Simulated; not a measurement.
W(NH)2(OSiMe3)2 (C₆H₂₀N₂O₂Si₂W). The state is a singlet with charge 0. Geometry PBE-D4/def2-SVP.

```
atom    x (Å)    y (Å)    z (Å)
  W1   0.9645   1.0975  -0.2065
  N2   0.0456   1.0815  -1.7292
  H3  -0.1302   1.4395  -2.6718
  N4   2.2467   2.3129  -0.2647
  H5   2.8689   3.0572  -0.5808
  O6   1.7449  -0.6253   0.0106
 Si7   1.8803  -2.0912  -0.8575
  C8   0.1413  -2.6547  -1.3142
  C9   2.7342  -3.3100   0.2940
 C10   2.9083  -1.7431  -2.3975
 H11   0.1583  -3.5869  -1.9160
 H12  -0.3659  -1.8658  -1.9073
 H13  -0.4675  -2.8433  -0.4057
 H14   2.1377  -3.4653   1.2164
 H15   2.8691  -4.2959  -0.1973
 H16   3.7338  -2.9344   0.5932
 H17   2.4041  -0.9837  -3.0306
 H18   3.9086  -1.3501  -2.1229
 H19   3.0526  -2.6587  -3.0080
 O20  -0.2430   1.5388   1.1986
Si21  -1.9238   1.7612   1.4106
 C22  -2.7864   0.1904   0.8261
 C23  -2.4389   3.2436   0.3696
 C24  -2.1914   2.0646   3.2477
 H25  -2.4514  -0.6885   1.4148
 H26  -2.5483   0.0004  -0.2411
 H27  -3.8890   0.2681   0.9250
 H28  -2.1988   3.0588  -0.6977
 H29  -3.5281   3.4401   0.4502
 H30  -1.8979   4.1572   0.6897
 H31  -1.8374   1.2006   3.8463
 H32  -1.6343   2.9629   3.5825
 H33  -3.2667   2.2215   3.4736
```

In the def2 sets W takes a core potential; there is no spin–orbit coupling. Single mean-field runs in def2-TZVP are fitted with def2-universal-jkfit.

**Question.** Estimate the orbital energies around the gap (eV) with PBE-D4/def2-SVP, BLYP-D4/def2-TZVP, r2SCAN-D4/def2-TZVP, PBE0-D4/def2-TZVP, BHLYP-D4/def2-TZVP.

**Answer.** 
```json
{"orbital": "HOMO−13", "PBE-D4/def2-SVP": "-9.05", "BLYP-D4/def2-TZVP": "-9.07", "r2SCAN-D4/def2-TZVP": "-9.52", "PBE0-D4/def2-TZVP": "-10.64", "BHLYP-D4/def2-TZVP": "-12.07"}
{"orbital": "HOMO−12", "PBE-D4/def2-SVP": "-9.03", "BLYP-D4/def2-TZVP": "-9.05", "r2SCAN-D4/def2-TZVP": "-9.50", "PBE0-D4/def2-TZVP": "-10.62", "BHLYP-D4/def2-TZVP": "-12.05"}
{"orbital": "HOMO−11", "PBE-D4/def2-SVP": "-8.76", "BLYP-D4/def2-TZVP": "-8.74", "r2SCAN-D4/def2-TZVP": "-9.23", "PBE0-D4/def2-TZVP": "-10.45", "BHLYP-D4/def2-TZVP": "-11.95"}
{"orbital": "HOMO−10", "PBE-D4/def2-SVP": "-8.74", "BLYP-D4/def2-TZVP": "-8.71", "r2SCAN-D4/def2-TZVP": "-9.21", "PBE0-D4/def2-TZVP": "-10.43", "BHLYP-D4/def2-TZVP": "-11.94"}
{"orbital": "HOMO−9", "PBE-D4/def2-SVP": "-8.16", "BLYP-D4/def2-TZVP": "-8.19", "r2SCAN-D4/def2-TZVP": "-8.68", "PBE0-D4/def2-TZVP": "-9.91", "BHLYP-D4/def2-TZVP": "-11.47"}
{"orbital": "HOMO−8", "PBE-D4/def2-SVP": "-8.01", "BLYP-D4/def2-TZVP": "-7.99", "r2SCAN-D4/def2-TZVP": "-8.47", "PBE0-D4/def2-TZVP": "-9.66", "BHLYP-D4/def2-TZVP": "-11.16"}
{"orbital": "HOMO−7", "PBE-D4/def2-SVP": "-7.24", "BLYP-D4/def2-TZVP": "-7.17", "r2SCAN-D4/def2-TZVP": "-7.59", "PBE0-D4/def2-TZVP": "-8.68", "BHLYP-D4/def2-TZVP": "-9.97"}
{"orbital": "HOMO−6", "PBE-D4/def2-SVP": "-7.21", "BLYP-D4/def2-TZVP": "-7.14", "r2SCAN-D4/def2-TZVP": "-7.55", "PBE0-D4/def2-TZVP": "-8.60", "BHLYP-D4/def2-TZVP": "-9.86"}
{"orbital": "HOMO−5", "PBE-D4/def2-SVP": "-6.93", "BLYP-D4/def2-TZVP": "-6.92", "r2SCAN-D4/def2-TZVP": "-7.32", "PBE0-D4/def2-TZVP": "-8.36", "BHLYP-D4/def2-TZVP": "-9.63"}
{"orbital": "HOMO−4", "PBE-D4/def2-SVP": "-6.70", "BLYP-D4/def2-TZVP": "-6.70", "r2SCAN-D4/def2-TZVP": "-7.11", "PBE0-D4/def2-TZVP": "-8.15", "BHLYP-D4/def2-TZVP": "-9.44"}
{"orbital": "HOMO−3", "PBE-D4/def2-SVP": "-6.64", "BLYP-D4/def2-TZVP": "-6.64", "r2SCAN-D4/def2-TZVP": "-7.06", "PBE0-D4/def2-TZVP": "-8.13", "BHLYP-D4/def2-TZVP": "-9.43"}
{"orbital": "HOMO−2", "PBE-D4/def2-SVP": "-6.42", "BLYP-D4/def2-TZVP": "-6.38", "r2SCAN-D4/def2-TZVP": "-6.80", "PBE0-D4/def2-TZVP": "-7.86", "BHLYP-D4/def2-TZVP": "-9.11"}
{"orbital": "HOMO−1", "PBE-D4/def2-SVP": "-5.95", "BLYP-D4/def2-TZVP": "-5.94", "r2SCAN-D4/def2-TZVP": "-6.36", "PBE0-D4/def2-TZVP": "-7.41", "BHLYP-D4/def2-TZVP": "-8.66"}
{"orbital": "HOMO", "PBE-D4/def2-SVP": "-5.76", "BLYP-D4/def2-TZVP": "-5.74", "r2SCAN-D4/def2-TZVP": "-6.15", "PBE0-D4/def2-TZVP": "-7.19", "BHLYP-D4/def2-TZVP": "-8.41"}
{"orbital": "LUMO", "PBE-D4/def2-SVP": "-1.30", "BLYP-D4/def2-TZVP": "-1.35", "r2SCAN-D4/def2-TZVP": "-1.34", "PBE0-D4/def2-TZVP": "-0.64", "BHLYP-D4/def2-TZVP": "0.28"}
{"orbital": "LUMO+1", "PBE-D4/def2-SVP": "-0.93", "BLYP-D4/def2-TZVP": "-0.97", "r2SCAN-D4/def2-TZVP": "-0.96", "PBE0-D4/def2-TZVP": "-0.25", "BHLYP-D4/def2-TZVP": "0.70"}
{"orbital": "LUMO+2", "PBE-D4/def2-SVP": "-0.45", "BLYP-D4/def2-TZVP": "-0.57", "r2SCAN-D4/def2-TZVP": "-0.45", "PBE0-D4/def2-TZVP": "0.17", "BHLYP-D4/def2-TZVP": "0.89"}
{"orbital": "LUMO+3", "PBE-D4/def2-SVP": "-0.02", "BLYP-D4/def2-TZVP": "-0.31", "r2SCAN-D4/def2-TZVP": "-0.03", "PBE0-D4/def2-TZVP": "0.40", "BHLYP-D4/def2-TZVP": "1.16"}
{"orbital": "LUMO+4", "PBE-D4/def2-SVP": "0.06", "BLYP-D4/def2-TZVP": "-0.12", "r2SCAN-D4/def2-TZVP": "0.17", "PBE0-D4/def2-TZVP": "0.67", "BHLYP-D4/def2-TZVP": "1.59"}
{"orbital": "LUMO+5", "PBE-D4/def2-SVP": "0.46", "BLYP-D4/def2-TZVP": "0.15", "r2SCAN-D4/def2-TZVP": "0.38", "PBE0-D4/def2-TZVP": "0.93", "BHLYP-D4/def2-TZVP": "1.72"}
```

Wall-clock times with 33 atoms in the input: BHLYP-D4/def2-TZVP single point, 4.5 s; BLYP-D4/def2-TZVP single point, 4.9 s; r2SCAN-D4/def2-TZVP single point, 5.5 s; PBE-D4/def2-SVP single point, 5.5 s; PBE0-D4/def2-TZVP single point, 7 s. They ran on one NVIDIA H100 GPU, with 2 threads of AMD EPYC 7R13. Launch command: `dft run in.yaml --threads 2 --pin off --events-out ev --progress --plain --max-ram 32768MiB --backend cuda --devices 0, --max-vram 18GiB`. The times give a sense of scale, and aren't a controlled comparison. The hosts and some GPUs were shared, and the program was a development build.
